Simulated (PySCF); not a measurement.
Order these species by their calculated properties.

Each SMILES stands for a single optimised conformer of the isolated species, non-relativistic unless stated. Electronic properties by PySCF.

Dipoles, sizes and rotational constants follow the conformer. The torsions of the flexible species, by atom-mapped SMILES:
- `[H]/[N:1]=[CH:2]/[C:3]=[CH:4][CH:5]1[CH2:6][CH2:7]1`: C3–C4–C5–C6 -144°
- `[CH2:1][C@@H:2]([CH3:3])[CH:4]([CH3:5])[CH3:6]`: C1–C2–C4–C5 178°
- `[H]/[N:7]=[C:5](/[CH2:4][C:3]#[C:2][CH2:1])[CH3:6]`: C3–C4–C5–C6 -70°
- `[CH2:1]=[C:2]([O:3][C:4]([F:5])[F:6])[S@:7]([CH3:8])=[O:9]`: C1–C2–O3–C4 156°, C2–O3–C4–F5 -63°, C1–C2–S7–C8 103°
- `[CH3:1][CH:2][C:3]1([C:4]#[N:5])[CH2:6][CH2:7]1`: C1–C2–C3–C4 1°
- `[CH2:1]=[C:2]([CH3:3])[SiH2:4][PH:5][SiH3:6]`: C1–C2–Si4–P5 137°, C2–Si4–P5–Si6 -71°

(1) Rank by isotropic g value, lowest first (unrestricted B3LYP/pcH-1, mean-field spin–orbit at GFN2-xTB geometries).
A. `[CH2]S(C)(=O)=O` [radical]
B. `CC(C)[C@H](C)[CH2]` [radical]
C. `C(=[C]/C=N/[H])C1CC1` [radical]
D. `[H]/N=C1/[CH]C(=C)[C@H]1C` [radical]

(2) Give the two extremes of that set as shifts from the free-electron value 2.002319.

(3) Rank by smallest rotational constant, highest first (GFN2-xTB).
A. `[CH2][C@@H](C)C(C)C` [radical]
B. `C=C(O[C](F)F)[S@](C)=O` [radical]
C. `[H]/N=C/[C]=CC1CC1` [radical]
D. `[H]/N=C(\C)CC#C[CH2]` [radical]
E. `CC(=C)[SiH2]P[SiH3]`
F. `C[CH]C1(C#N)CC1` [radical]
G. `[CH2]S(C)(=O)=O` [radical]

(4) By how much do the two ends of that ranking differ?

Results:

(1) A (2.00229), B (2.00257), D (2.00317), C (2.00336).

(2) `[CH2]S(C)(=O)=O` [doublet state]: -30 ppm; `[H]/N=C/[C]=CC1CC1` [doublet state]: +1040 ppm.

(3) G (4.261 GHz), A (1.969 GHz), F (1.703 GHz), D (1.270 GHz), C (1.038 GHz), E (0.973 GHz), B (0.880 GHz).

(4) By 3.381 GHz, between `[CH2]S(C)(=O)=O` [doublet state] and `C=C(O[C](F)F)[S@](C)=O` [doublet state].

Timing: 8 timed runs behind this (inputs of 10 to 19 atoms) needed 23 s to 2.6 min of wall time each (median 54 s), on one thread of various Arm Neoverse and Intel Xeon processors. The hosts were shared with other jobs, which can slow a run.
